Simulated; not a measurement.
Reactions of `C[C](F)(Cl)[GeH3]`.

Program: an electronic-structure code. Geometries: PBE0-D4/def2-TZVP. ΔE: electronic, gas phase. CBS: MP2 limit from def2 TZ/QZ plus the TZ coupled-cluster correction, frozen cores. This one scheme is used for every species. DFT in def2-TZVPP. B3LYP here is the variant with VWN-RPA as its local correlation; programs differ in this. For Ge outer-core shells are correlated without core-valence functions, which leaves a few kJ/mol of doubt a bond. Scalar relativity is left out up to krypton. One conformer a species, not always the lowest.

```csv
reaction,CCSD(T)/CBS(def2) (kJ/mol)
`C[C](F)(Cl)[GeH3]` + `NBS` → `NB[S][GeH3]` + `CC(F)Cl`,-74
`C[C](F)(Cl)[GeH3]` + `O=CO` → `O=C[O][GeH3]` + `CC(F)Cl`,?
`C[C](F)(Cl)[GeH3]` + `C=C[SiH2]S` → `C=C[SiH2][S][GeH3]` + `CC(F)Cl`,-82
`C[C](F)(Cl)[GeH3]` + `O[SiH](F)S` → `O[SiH](S)[GeH3]` + `CC(F)(F)Cl`,?
`C[C](F)(Cl)[GeH3]` + `OC(F)F` → `O[C](F)(F)[GeH3]` + `CC(F)Cl`,23
`C[C](F)(Cl)[GeH3]` + `COBO` → `O[BH][GeH3]` + `COC(C)(F)Cl`,159
`C[C](F)(Cl)[GeH3]` + `NB(O)Cl` → `NB(Cl)[O][GeH3]` + `CC(F)Cl`,-46
```

Q: Fill in the missing values. (An estimate is asked.)

A: The calculation gave: `C[C](F)(Cl)[GeH3]` + `O=CO` → `O=C[O][GeH3]` + `CC(F)Cl`: -62.2 kJ/mol; `C[C](F)(Cl)[GeH3]` + `O[SiH](F)S` → `O[SiH](S)[GeH3]` + `CC(F)(F)Cl`: +164.0 kJ/mol.

Largest T1 diagnostic: 0.016, for `O=CO`.

Wall times of runs on species here: PBE0-D4/def2-TZVP vibrational analysis (15 runs), 39 s to 8.4 min each. They ran on 2 to 4 threads of various AMD EPYC, Arm Neoverse and Intel Xeon processors (where recorded), plus one NVIDIA H100 GPU for one of the runs. Some shared hosts and GPUs; development build.
